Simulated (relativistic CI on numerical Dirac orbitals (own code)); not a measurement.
# Am LXXII: computed level list

Method of calculation: Dirac-Coulomb-Breit CI, orbitals from a KLI potential per configuration, QED by a radiative potential, unscaled Slater integrals (own radial code, finite nucleus).

CI space (outside the closed core [Ne]): 3s2 3p6 3d6, 3s2 3p5 3d7, 3s2 3p4 3d8, 3s 3p6 3d7, 3p6 3d8, 3s 3p5 3d8, 3s2 3p6 3d5 4s, 3s2 3p6 3d5 4p, 3s2 3p4 3d7 4s, 3s2 3p6 3d5 4d, 3s2 3p4 3d7 4p, 3s2 3p5 3d6 4s, 3s2 3p6 3d5 4f, 3s2 3p4 3d7 4d, 3s2 3p5 3d6 4p, 3s 3p5 3d7 4s, 3s2 3p6 3d4 4s2, 3s2 3p5 3d6 4d, 3s 3p6 3d6 4s, 3s2 3p6 3d5 5s, 3p6 3d7 4s, 3s2 3p5 3d5 4s2, 3p6 3d7 4d, 3s 3p6 3d5 4s2. Levels of other configurations are missing.

The lowest level is 3s2 3p6 3d6 3F_4, with 43 % of that term; Hund's rules for 3s2 3p6 3d6 give 5D with J = 4, of which the calculation keeps J, while another term leads.

```tsv
No.	Configuration	Term	J	E (10³ cm⁻¹)	%	Next component (%)
1	3s2 3p6 3d6	3F	4	0.0	43	23 5D
2	3s2 3p6 3d6	3P	2	97.2	36	23 3D
3	3s2 3p6 3d6	3P	0	328.5	59	32 1S
4	3s2 3p6 3d6	5D	4	1775.2	47	23 3H
5	3s2 3p6 3d6	5D	3	1776.4	53	30 3F
6	3s2 3p6 3d6	5D	1	1835.7	40	32 3P
7	3s2 3p6 3d6	3H	6	1850.7	63	37 1I
8	3s2 3p6 3d6	3G	5	1857.2	63	37 3H
9	3s2 3p6 3d6	3F	2	1948.3	46	27 3P
10	3s2 3p6 3d6	3D	3	1964.7	35	23 3G
11	3s2 3p6 3d6	3P	0	2059.4	53	41 1S
12	3s2 3p6 3d6	1G	4	2126.1	50	25 3F
13	3s2 3p6 3d6	3P	1	2147.3	75	21 3D
14	3s2 3p6 3d6	3F	3	2149.6	59	36 1F
15	3s2 3p6 3d6	1D	2	2152.7	30	25 3P
16	3s2 3p6 3d6	5D	2	3604.4	66	20 3P
17	3s2 3p6 3d6	5D	0	3632.7	67	30 1S
18	3s2 3p6 3d6	3H	4	3656.0	42	33 3F
19	3s2 3p6 3d6	5D	3	3693.1	38	17 3G
20	3s2 3p6 3d6	3H	5	3700.7	63	37 3G
21	3s2 3p6 3d6	1I	6	3726.8	63	37 3H
22	3s2 3p6 3d6	3F	3	3790.3	42	35 3G
23	3s2 3p6 3d6	3D	1	3805.6	51	37 3P
24	3s2 3p6 3d6	1G	4	3818.4	48	40 3G
25	3s2 3p6 3d6	3F	2	3843.8	35	31 3P
26	3s2 3p6 3d6	3F	2	3982.8	63	22 3P
27	3s2 3p6 3d6	3F	4	4038.5	63	33 1G
28	3s2 3p6 3d6	1D	2	4228.1	71	13 3P
29	3s2 3p6 3d6	1S	0	4441.9	76	23 3P
30	3p5 3d7(4F)	5G°	6	5429.4	56	38 3H°
31	3s2 3p6 3d6	3P	1	5504.0	56	44 5D
32	3p5 3d7(2G)	3G°	5	5546.3	46	34 5F°
33	3p5 3d7(2D)	3P°	0	5560.3	60	34 1S°
34	3p5 3d7(2P)	3D°	3	5572.7	51	18 3F°
35	3s2 3p6 3d6	1G	4	5626.1	32	25 3F
36	3s2 3p6 3d6	3P	2	5699.6	26	25 1D
37	3s2 3p6 3d6	3F	3	5727.4	35	22 1F
38	3p5 3d7(2P)	3P°	2	5732.3	34	27 1D°
39	3p5 3d7(2D)	3F°	4	5737.8	56	22 5D°
40	3p5 3d7(2D)	3P°	2	5873.9	34	22 3D°
41	3p5 3d7(4F)	3F°	4	5938.4	42	20 5D°
42	3p5 3d7(2D)	3D°	3	5953.9	50	15 1F°
43	3p5 3d7(4F)	3D°	3	6082.9	40	18 1F°
44	3p5 3d7(2P)	1P°	1	6096.9	30	25 3D°
45	3p5 3d7(2D)	3P°	1	6240.8	34	28 1P°
```

Energies count from the lowest computed level; ° marks odd parity. Percentages are summed over parent terms; the parents shown are those of the largest component, closed shells are left out there.

The mean weight of the leading LS term, summed over parents, in these 45 levels is 49 %, and that of the leading jj configuration (from the same eigenvectors) 99 %, so the LS labels are nominal.

At this charge energies of transitions that change n are usually good to better than 1 %, and those within a shell (Δn = 0) to a few per cent.

LS names give the leading component of a level, which can be under half, so a name can repeat, a term be missing and a line seem to break the LS rules.

Time and hardware: the calculation behind this took 23 s on one thread (processor not recorded).
